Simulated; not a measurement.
`BC(C)CO` + `CNCN` → `BN(C)CN` + `CCCO`  (ligand exchange at a B–C bond)

Isolated molecules relaxed with PBE0-D4/def2-TZVP; ΔE leaves out vibrations. CBS: MP2 limit from def2 TZ/QZ plus the TZ coupled-cluster correction, frozen cores. DFT in def2-TZVPP. One conformer a species, not always the lowest. Close contacts that the SMILES don't draw, and that count in the energies: O···B 1.76 Å in `BC(C)CO`.

`BC(C)CO`:

```xyz
14

B    -0.413    0.056   -1.308
C     0.494   -0.230    0.006
C     1.378    0.876    0.545
C    -0.783   -0.480    0.778
O    -1.723   -0.622   -0.353
H    -0.756    1.195   -1.489
H    -0.319   -0.640   -2.288
H     1.069   -1.158   -0.080
H     1.797    0.642    1.530
H     0.817    1.812    0.630
H     2.217    1.063   -0.128
H    -1.131    0.397    1.325
H    -0.849   -1.359    1.424
H    -1.800   -1.551   -0.590
```

`CNCN`:

```xyz
12

C     0.708   -0.999    0.764
N     0.364   -0.573   -0.574
C    -0.099    0.803   -0.655
N    -1.440    1.015   -0.177
H    -0.189   -1.031    1.388
H     1.116   -2.011    0.739
H     1.440   -0.342    1.266
H     1.154   -0.700   -1.194
H     0.555    1.494   -0.098
H    -0.056    1.094   -1.709
H    -1.492    0.926    0.829
H    -2.062    0.324   -0.579
```

`BN(C)CN`:

Cartesian coordinates in Å:
```
B 1.260 -0.705 0.595
N 0.111 0.034 0.377
C -0.537 0.798 1.420
C -0.609 0.160 -0.898
N -0.086 -0.541 -2.022
H 1.731 -0.708 1.696
H 1.767 -1.324 -0.293
H -0.581 1.862 1.157
H 0.012 0.691 2.354
H -1.566 0.454 1.576
H -0.661 1.228 -1.144
H -1.641 -0.170 -0.728
H 0.855 -0.241 -2.238
H -0.053 -1.538 -1.852
```

`CCCO`:

```xyz
12

C    -0.972   -0.131    1.167
C     0.127    0.459    0.301
C     0.310   -0.305   -0.996
O     1.288    0.259   -1.843
H    -0.758   -1.172    1.427
H    -1.086    0.425    2.100
H    -1.935   -0.111    0.650
H     1.076    0.456    0.853
H    -0.092    1.504    0.062
H     0.537   -1.359   -0.778
H    -0.621   -0.292   -1.570
H     2.125    0.268   -1.371
```

```json
{"level": "PBE-D4", "ΔE (kJ/mol)": "-148.9"}
{"level": "r2SCAN-D4", "ΔE (kJ/mol)": "-154.3"}
{"level": "ωB97M-V", "ΔE (kJ/mol)": "-150.3"}
{"level": "PBE0", "ΔE (kJ/mol)": "-150.9"}
{"level": "SCS-MP2/def2-TZVPP", "ΔE (kJ/mol)": "-155.9"}
{"level": "HF/CBS(def2)", "ΔE (kJ/mol)": "-174.7"}
{"level": "MP2/CBS(def2)", "ΔE (kJ/mol)": "-155.0"}
{"level": "CCSD/CBS(def2)", "ΔE (kJ/mol)": "-157.8"}
```

(1) What does CCSD(T)/CBS give? (Best estimate.)

Largest T1 diagnostic among the species: 0.012.

Results:

(1) Computed: -155.9 kJ/mol. The listed levels differ from it by 7.0, 1.6, 5.6, 5.0, 0.0, -18.8, 0.9, -1.9 kJ/mol.

In def2-TZVPP, CCSD(T) changes the Hartree–Fock value by +19.6 kJ/mol (the triples alone add +1.9 kJ/mol) and MP2 changes it by +20.5 kJ/mol.

CCSD(T)/CBS has its own doubt, a few kJ/mol and more with outer-core shells, so smaller differences from it don't rank the levels.

Wall times of runs on species here (12 to 14 atoms): PBE-D4/def2-TZVPP single point (4 runs), 1.2 to 3.9 s each on 2 to 4 threads; PBE0-D4/def2-TZVPP single point (4 runs), 1.2 to 3.7 s each on 2 to 4 threads; B97M-V/def2-TZVPP single point (2 runs), 8 to 13 s each on 2 threads; wB97M-V/def2-TZVPP single point (4 runs), 4 to 16 s each on 2 to 4 threads; PBE0-D4/def2-TZVP vibrational analysis (2 runs), 2.4 to 2.9 min each on 2 threads; CCSD(T)/def2-TZVPP single point (4 runs), 77 s to 8.4 min each on 2 to 4 threads. They ran on various AMD EPYC and Arm Neoverse processors (where recorded). Some hosts were shared, and the program was a development build.
